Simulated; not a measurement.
Reactions of C$_{3}$H$_{10}$Si$_{2}$ (`C=C([SiH3])C[SiH3]`).

Isolated molecules relaxed with PBE0-D4/def2-TZVP; ΔE leaves out vibrations. CBS: MP2 limit from def2 TZ/QZ plus the TZ coupled-cluster correction, frozen cores. This one scheme is used for every species. DFT in def2-TZVPP. def2 core potentials past Kr. For In, Mg, Sb, Se outer-core shells are correlated without core-valence functions, which leaves a few kJ/mol of doubt a bond. Scalar relativity is left out up to krypton. Each species was taken in one conformer, which may not be the lowest.

```
                                                                              reaction  CCSD(T)/CBS(def2) (eV)
`C=C([SiH3])C[SiH3]` + `[OH][In]([Cl])[Cl]` → `[SiH3][O][In]([Cl])[Cl]` + `C=CC[SiH3]`                   -1.07
                   `C=C([SiH3])C[SiH3]` + `OB(O)Cl` → `OB(Cl)O[SiH3]` + `C=C(C)[SiH3]`                   -0.98
         `C=C([SiH3])C[SiH3]` + `BN(C)[SiH2]C` → `C[SiH2]N(C)[SiH3]` + `BC(=C)C[SiH3]`                    0.71
                                   `C=C([SiH3])C[SiH3]` + CH₄ → `C=C([SiH3])CC` + SiH₄                    0.44
               `C=C([SiH3])C[SiH3]` + `C[SiH](N)S` → `C[SiH](S)N[SiH3]` + `C=CC[SiH3]`                       ?
              `C=C([SiH3])C[SiH3]` + `[NH2][SbH2]` → `[SiH3][NH][SbH2]` + `C=CC[SiH3]`                       ?
                             `C=C([SiH3])C[SiH3]` + `CBN` → `CBNC[SiH3]` + `C=C[SiH3]`                       ?
                            `C=C([SiH3])C[SiH3]` + H₂Se → `[SiH3]C[SeH]` + `C=C[SiH3]`                    0.11
          `C=C([SiH3])C[SiH3]` + `[CH3][Mg][OH]` → `[CH3][Mg][O][SiH3]` + `C=CC[SiH3]`                   -1.33
               `C=C([SiH3])C[SiH3]` + `CS[SiH2]O` → `O[SiH2]S[SiH3]` + `C=C([SiH3])CC`                   -0.83
```

(1) Fill in the missing values. (Best estimate.)

Largest T1 diagnostic: 0.014, for `[OH][In]([Cl])[Cl]`.

Answers

(1) The calculation gave: `C=C([SiH3])C[SiH3]` + `C[SiH](N)S` → `C[SiH](S)N[SiH3]` + `C=CC[SiH3]`: -0.63 eV; `C=C([SiH3])C[SiH3]` + `[NH2][SbH2]` → `[SiH3][NH][SbH2]` + `C=CC[SiH3]`: -0.63 eV; `C=C([SiH3])C[SiH3]` + `CBN` → `CBNC[SiH3]` + `C=C[SiH3]`: +0.52 eV.

Wall-clock times of runs on species here (3 to 16 atoms): PBE0-D4/def2-TZVPP single point (26 runs), 0.25 to 10 s each on 2 to 4 threads, plus one NVIDIA H100 GPU for 2 of the runs; PBE0-D4/def2-TZVP vibrational analysis (22 runs), 1.7 s to 4.7 min each on 2 to 4 threads, plus one NVIDIA H100 GPU for one of the runs. They ran on various AMD EPYC, Arm Neoverse and Intel Xeon processors (where recorded). Some hosts and some GPUs were shared, so the times are rough. The program was a development build.
